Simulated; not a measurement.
`O[SiH2]C[AsH2]` + `[SiH3]C[Se][SiH3]` → `O[SiH2][Se][SiH3]` + `[SiH3]CC[AsH2]`  (redistribution)

Gas-phase electronic energies from the program, PBE0-D4/def2-TZVP geometries. CCSD(T)/CBS adds triple-zeta CCSD(T) − MP2 to the extrapolated MP2 energy (def2 sets, frozen cores). Functionals use def2-TZVPP. For As, Se outer-core shells are correlated without core-valence functions, which leaves a few kJ/mol of doubt a bond. Scalar relativity is left out up to krypton. Each species was taken in one conformer, which may not be the lowest.

| species | r2SCAN energy (Eh) |
| --- | --- |
| `O[SiH2]C[AsH2]` | -2642.91327 |
| `[SiH3]C[Se][SiH3]` | -3023.40744 |
| `O[SiH2][Se][SiH3]` | -3059.41715 |
| `[SiH3]CC[AsH2]` | -2606.92914 |

Work out ΔE.

ΔE = (-3059.41715) + (-2606.92914) − (-2642.91327) − (-3023.40744) = -0.02558 Eh = -67.2 kJ/mol. CCSD(T)/CBS gives -64.3 kJ/mol.

Largest T1 diagnostic among the species: 0.011.

In def2-TZVPP, CCSD(T) changes the Hartree–Fock value by +9.1 kJ/mol (the triples alone add +1.3 kJ/mol) and MP2 changes it by +7.0 kJ/mol.

Wall times of runs on species here (10 to 13 atoms): PBE0-D4/def2-TZVPP single point (4 runs), 2.7 to 4.4 s each; CCSD(T)/def2-TZVPP single point (4 runs), 86 s to 5.3 min each. They ran on 4 threads of various AMD EPYC, Arm Neoverse and Intel Xeon processors. The hosts were shared, and the program was a development build.
